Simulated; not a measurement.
Reactions of `FC#[C][AlH2]`.

Calculated with an electronic-structure code (gas phase, PBE0-D4/def2-TZVP geometries, no zero-point term in ΔE). CCSD(T)/CBS adds triple-zeta CCSD(T) − MP2 to the extrapolated MP2 energy (def2 sets, frozen cores). This one scheme is used for every species. For Ga, Se outer-core shells are correlated without core-valence functions, which leaves a few kJ/mol of doubt a bond. Scalar relativity is left out up to krypton. Each species was taken in one conformer, which may not be the lowest.

Problem. Order these by ΔE at CCSD(T)/CBS, lowest first. (Best estimate.)
A. `FC#[C][AlH2]` + `N=C[SeH]` → `[AlH2]/[N]=C\[SeH]` + `C#CF`
B. `FC#[C][AlH2]` + `[OH][GaH2]` → `[AlH2][O][GaH2]` + `C#CF`
C. `FC#[C][AlH2]` + H₂Se → `FC#C[SeH]` + `[AlH3]`
D. `FC#[C][AlH2]` + `NC(O)=S` → `NC(=S)[O][AlH2]` + `C#CF`
E. `FC#[C][AlH2]` + `C[Si](O)(F)F` → `C[Si](F)(F)[O][AlH2]` + `C#CF`

Solution. E (-0.95 eV), B (-0.81 eV), D (-0.36 eV), A (-0.24 eV), C (+1.31 eV).

Largest T1 diagnostic: 0.017, for `NC(=S)[O][AlH2]`.

Wall times of runs on species here (3 to 11 atoms): PBE0-D4/def2-TZVP relaxation (13 runs), 1.1 to 47 s each; PBE0-D4/def2-TZVP vibrational analysis (11 runs), 4.5 s to 3 min each. They ran on 2 to 4 threads of various AMD EPYC and Arm Neoverse processors (where recorded). Some hosts were shared, and the program was a development build.
